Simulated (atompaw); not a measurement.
# Pseudopotential generation for promethium (Pm): PAW (atompaw), PBE, scalar-relativistic.

Input for atompaw 4.2.0.5:

```
Pm 61
GGA-PBE scalarrelativistic loggrid 2001 logderivrange -5 5 251
6 6 5 4 0 0
6 1 0
5 2 1
4 3 4
0 0 0
c
c
c
c
v
v
c
c
c
v
v
c
c
v
v
3
3.00 2.55 2.55 2.70
n
n
y
0.5
n
y
2.5
n
bloechl sinc
4 -0.5 vpsmatchnc
PWSCFOUT
UPFDX 0.0125d0 UPFXMIN -7.d0 UPFZMESH 61.d0
END
```

Command:

```bash
atompaw < Pm.input > Pm.log
```

Output (summary file):

```
Completed calculations for Pm (AE)

 Exchange-correlation type: GGA, Perdew-Burke-Ernzerhof

 Radial integration grid is logarithmic
 r0 =   1.1058793E-04 h =   6.7458638E-03   n =      2001 rmax =   8.0000000E+01

 Scalar relativistic calculation

 AEatom converged in  38 iterations
   nz     =  61.00
   delta  =       3.507398824277E-15

 All Electron Orbital energies:
  n  l      occupancy      energy
  1  0      2.0000000E+00 -3.3096859E+03
  2  0      2.0000000E+00 -5.3852222E+02
  3  0      2.0000000E+00 -1.1787673E+02
  4  0      2.0000000E+00 -2.3843032E+01
  5  0      2.0000000E+00 -3.3230766E+00
  6  0      2.0000000E+00 -2.8896945E-01
  2  1      6.0000000E+00 -4.8093337E+02
  3  1      6.0000000E+00 -9.9797468E+01
  4  1      6.0000000E+00 -1.7899856E+01
  5  1      6.0000000E+00 -1.8628517E+00
  6  1      0.0000000E+00 -9.8397325E-02
  3  2      1.0000000E+01 -7.5025737E+01
  4  2      1.0000000E+01 -9.5039190E+00
  5  2      1.0000000E+00 -2.0850005E-01
  4  3      4.0000000E+00 -5.4970523E-01

 Total energy
   Total                    :   -20040.95276544513399

 ---
 Completed calculations for Pm (SC)

 Exchange-correlation type: GGA, Perdew-Burke-Ernzerhof

 Radial integration grid is logarithmic
 r0 =   1.1058793E-04 h =   6.7458638E-03   n =      2001 rmax =   8.0000000E+01

 Scalar relativistic calculation

 SCatom converged in   6 iterations
   nz     =  61.00
   delta  =       3.013203602080E-17

 Valence Electron Orbital energies:
  n  l      occupancy      energy
   5  0      2.0000000E+00 -3.3230766E+00
   6  0      2.0000000E+00 -2.8896945E-01
   5  1      6.0000000E+00 -1.8628517E+00
   6  1      0.0000000E+00 -9.8397325E-02
   5  2      1.0000000E+00 -2.0850005E-01
   4  3      4.0000000E+00 -5.4970523E-01

 Total energy
   Total                    :   -20040.95276546614696
   Valence                  :     -568.61875208804054

 PAW parameters:
       lmax =            3
         rc =    3.0147036244253580
        irc =         1515
   rc_shape =    2.5640661720203699
    rc_vloc =    2.5640661720203699
    rc_core =    2.7062489457014269
   Vloc: VPS match (norm-conservation) with l= 4;e=  -5.0000E-01
   Projector type: Bloechl + Gram-Schmidt ortho.
   Sinc^2 compensation charge shape zeroed at   2.5641E+00

 Number of basis functions     8
 No.   n  nodes  l      Energy         Cp coeff         Occ
  1    5    4    0   -0.3323077E+01 -0.8225856E+01  0.2000000E+01
  2    6    5    0   -0.2889695E+00 -0.1050865E+02  0.2000000E+01
  3    5    3    1   -0.1862852E+01 -0.4971019E+01  0.6000000E+01
  4    6    4    1   -0.9839732E-01 -0.6549552E+01  0.0000000E+00
  5    5    2    2   -0.2085001E+00 -0.2852827E+01  0.1000000E+01
  6  999    3    2    0.5000000E+00 -0.3389026E+01  0.0000000E+00
  7    4    0    3   -0.5497052E+00  0.7082663E+01  0.4000000E+01
  8  999    1    3    0.2500000E+01  0.1251488E+02  0.0000000E+00

 Eigenvalues of overlap operator (in the basis of projectors):
    1        1.69449870E-04
    2        2.16993636E-02
    3        1.92097135E-01
    4        4.06420670E-01
    5        1.39764086E+00
    6        5.56223450E+00
    7        5.59723969E+00
    8        4.82156018E+01

 Orbital leakage outside PAW augmentation regions
   orb  is_core?  %out_of_sphere
   1 0    T           0.00
   2 0    T           0.00
   3 0    T           0.00
   4 0    T           0.00
   5 0    F           0.48
   6 0    F          79.07
   2 1    T           0.00
   3 1    T           0.00
   4 1    T           0.00
   5 1    F           2.49
   6 1    F          94.04
   3 2    T           0.00
   4 2    T           0.00
   5 2    F          37.22
   4 3    F           0.74

 Summary of PAW energies
   Total valence energy     :   -568.61875005268541
   Smooth energy            :   -208.01676121889349
   One center               :   -360.60198883379195
   Smooth kinetic           :     89.45819121693398
   Vloc energy              :   -263.10114379138986
   Smooth exch-corr         :    -53.44379145645843
   One-center xc            :   -403.13344918519653

  Detected negative values for pseudo core + nhat
    which may cause trouble
  Please try reducing rc_core and or adjusting compensation charge shape
```

The run took about 9.9 s on one core of a shared server CPU.
